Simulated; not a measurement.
A geometry optimisation was started from the structure below. H8OSi3 (intended: SMILES O[SiH2][SiH2][SiH3]), all coordinates scaled by 0.85.

```xyz
12

O      2.5072     0.2166     0.3450
Si     1.1028     0.4808     0.6375
Si     0.0077    -0.5481    -0.5216
Si    -1.8141    -0.1907    -0.1304
H      2.6215     0.5142    -0.4341
H      0.8592     1.6951     0.4684
H      0.8570     0.1678     1.8222
H      0.2496    -0.2377    -1.7077
H      0.2424    -1.7632    -0.3480
H     -2.0488    -0.4970     1.0583
H     -2.5431    -0.8642    -0.8898
H     -2.0415     1.0265    -0.2999
```
Charge 0, spin multiplicity 1.

**Question.** Where does a relaxation with PBE0/def2-TZVP, restricted take it?

**Answer.** After 11 energy evaluations the energy has fallen by 251.7 kcal/mol and the intended bonds are there. The end point (C1): minimum.

Final geometry:
Bonds (Å): O1–Si2 1.654, O1–H5 0.958, Si2–Si3 2.349, Si2–H6 1.493, Si2–H7 1.484, Si3–Si4 2.342, Si3–H8 1.493, Si3–H9 1.491, Si4–H10 1.488, Si4–H11 1.488, Si4–H12 1.488; angles (°): Si2–O1–H5 117.6, O1–Si2–Si3 113.3, O1–Si2–H6 111.2, O1–Si2–H7 105.4, Si3–Si2–H6 108.1, Si3–Si2–H7 110.2, H6–Si2–H7 108.5, Si2–Si3–Si4 111.3, Si2–Si3–H8 109.4, Si2–Si3–H9 110.4, Si4–Si3–H8 108.7, Si4–Si3–H9 109.4, H8–Si3–H9 107.6, Si3–Si4–H10 110.2, Si3–Si4–H11 110.8, Si3–Si4–H12 110.1, H10–Si4–H11 108.6, H10–Si4–H12 108.5, H11–Si4–H12 108.6.

Bonds are judged by distance (1.2 times the sum of covalent radii, 1.32 for bridging hydrogen, 1.5 where pieces are held stiffly; atoms across a flat four-ring of two O, N, S or halogen bridges, and doubly bridged s-block atoms, are not joined).
